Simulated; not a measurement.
# Molecular dynamics of HW16O2

Input:

```yaml
crystal:
  lattice:
    - [6.32, 0.0, 0.0]
    - [0.0, 6.32, 0.0]
    - [0.0, 0.0, 17.74]
  atoms:
    - { symbol: W, position: [0.25, 0.25, 0.0563698] }
    - { symbol: W, position: [0.75, 0.25, 0.0563698] }
    - { symbol: W, position: [0.25, 0.75, 0.0563698] }
    - { symbol: W, position: [0.75, 0.75, 0.0563698] }
    - { symbol: W, position: [0.0, 0.0, 0.145434] }
    - { symbol: W, position: [0.5, 0.0, 0.145434] }
    - { symbol: W, position: [0.0, 0.5, 0.145434] }
    - { symbol: W, position: [0.5, 0.5, 0.145434] }
    - { symbol: W, position: [0.25, 0.25, 0.2344983] }
    - { symbol: W, position: [0.75, 0.25, 0.2344983] }
    - { symbol: W, position: [0.25, 0.75, 0.2344983] }
    - { symbol: W, position: [0.75, 0.75, 0.2344983] }
    - { symbol: W, position: [0.0, 0.0, 0.3235626] }
    - { symbol: W, position: [0.5, 0.0, 0.3235626] }
    - { symbol: W, position: [0.0, 0.5, 0.3235626] }
    - { symbol: W, position: [0.5, 0.5, 0.3235626] }
    - { symbol: O, position: [-0.0260893, 0.2333407, 0.5351209] }
    - { symbol: O, position: [-0.0773369, 0.0836418, 0.5914907] }
    - { symbol: H, position: [-0.118335, -0.0361172, 0.5633058] }
basis:
  ecutwfc: 420.0
kpoints:
  mp_grid: { grid: [2, 2, 1] }
hamiltonian:
  xc: pbesol
scf:
  occupations: { method: fermi_dirac, width: 0.05 }
  lower_state_search: "off"
md:
  timestep: 0.5
  n_steps: 360
  ensemble: nve
  initial_velocities: zero
  seed: 518943
  initial_site_velocities:
    - { site: 16, velocity: [0.0, 0.0, -0.010813] }
    - { site: 17, velocity: [0.0, 0.0, -0.010813] }
    - { site: 18, velocity: [0.0, 0.0, -0.010813] }
  constraints: [{ sites: [0, 1, 2, 3] }]
```

Launched with:

```bash
$ dft run input.yaml --threads 2 --pin off --max-ram 5120MiB --backend cpu --events-out ev --progress --plain --runs-dir out
```

It starts from an unrelaxed structure (largest force component 2.60 eV/Å).

Output, in part (step lines):

```
md step     0: t =     0.00 fs  T =   103.1 K  F+E_penalty+E_count = -165214.11251733 eV  E_kin = 0.199983 eV  conserved = -165213.91253390 eV  (21 SCF iters)
md step     1: t =     0.50 fs  T =   106.6 K  F+E_penalty+E_count = -165214.11943445 eV  E_kin = 0.206733 eV  conserved = -165213.91270135 eV  (12 SCF iters)
md step     2: t =     1.00 fs  T =   114.0 K  F+E_penalty+E_count = -165214.13421756 eV  E_kin = 0.221130 eV  conserved = -165213.91308766 eV  (12 SCF iters)
md step     3: t =     1.50 fs  T =   122.5 K  F+E_penalty+E_count = -165214.15090394 eV  E_kin = 0.237453 eV  conserved = -165213.91345139 eV  (13 SCF iters)
md step     4: t =     2.00 fs  T =   129.0 K  F+E_penalty+E_count = -165214.16372535 eV  E_kin = 0.250115 eV  conserved = -165213.91360995 eV  (12 SCF iters)
md step     5: t =     2.50 fs  T =   132.2 K  F+E_penalty+E_count = -165214.16993228 eV  E_kin = 0.256399 eV  conserved = -165213.91353320 eV  (5 SCF iters)
md step     6: t =     3.00 fs  T =   132.6 K  F+E_penalty+E_count = -165214.17041520 eV  E_kin = 0.257112 eV  conserved = -165213.91330354 eV  (4 SCF iters)
md step     7: t =     3.50 fs  T =   131.8 K  F+E_penalty+E_count = -165214.16854765 eV  E_kin = 0.255512 eV  conserved = -165213.91303536 eV  (5 SCF iters)
[... lines left out ...]
md step   360: t =   180.00 fs  T =  1914.5 K  F+E_penalty+E_count = -165217.62583834 eV  E_kin = 3.712003 eV  conserved = -165213.91383531 eV  (15 SCF iters)
```

The steps, from the saved trajectory:

```csv
time (fs),T (K),potential energy less start (eV),conserved less start (meV/atom)
0.0,103,0.000,0.00
6.0,161,-0.112,-0.03
12.0,237,-0.260,-0.05
18.0,327,-0.434,-0.03
24.0,472,-0.715,-0.01
30.0,615,-0.993,-0.04
36.0,766,-1.286,-0.06
42.0,898,-1.541,-0.02
48.0,983,-1.706,-0.02
54.0,1065,-1.865,-0.04
60.0,1114,-1.961,-0.05
66.0,1124,-1.979,0.00
72.0,1197,-2.120,-0.02
78.0,1342,-2.403,-0.05
84.0,1540,-2.786,-0.02
90.0,1828,-3.344,-0.02
96.0,2010,-3.699,-0.12
102.0,1300,-2.322,-0.07
108.0,1183,-2.096,-0.10
114.0,1195,-2.116,0.10
120.0,2213,-4.092,-0.11
126.0,2406,-4.466,-0.03
132.0,2579,-4.801,-0.03
138.0,2659,-4.956,-0.07
144.0,2650,-4.939,-0.03
150.0,2605,-4.851,0.00
156.0,2519,-4.686,-0.05
162.0,2373,-4.402,-0.05
168.0,2202,-4.069,0.00
174.0,2052,-3.780,-0.03
180.0,1914,-3.513,-0.07
```

All steps were run. The conserved energy stayed within 0.31 meV per atom of its start (net change -0.068 meV per atom), so the integration is sound. A run of 0.18 ps of so small a system gives no equilibrium averages. Limits of this set-up: coarse k mesh, thin slab, slab without dipole correction, odd electron count without spin.

Mean squared displacements from the first frame to the last: W 0.09 Å², O 9.09 Å², H 8.97 Å².

Last frame:

```xyz
19
Lattice="6.3200 0.0000 0.0000 0.0000 6.3200 0.0000 0.0000 0.0000 17.7400" Properties=species:S:1:pos:R:3
W 1.580 1.580 1.000
W 4.740 1.580 1.000
W 1.580 4.740 1.000
W 4.740 4.740 1.000
W 0.002 0.000 2.371
W 3.157 -0.006 2.340
W -0.001 3.169 2.369
W 3.158 3.173 2.281
W 1.625 1.634 3.771
W 4.699 1.631 3.756
W 1.621 4.671 3.818
W 4.705 4.677 3.807
W 0.014 -0.040 5.389
W 3.148 -0.009 5.271
W -0.017 3.166 5.359
W 3.166 3.165 5.274
O 0.381 -0.562 6.987
O -1.019 3.188 10.806
H -1.647 2.614 10.286
```

Run time: 29 min on 2 threads of Intel(R) Xeon(R) 6975P-C (Granite Rapids), with other jobs on the host, peak memory 1.7 GiB.
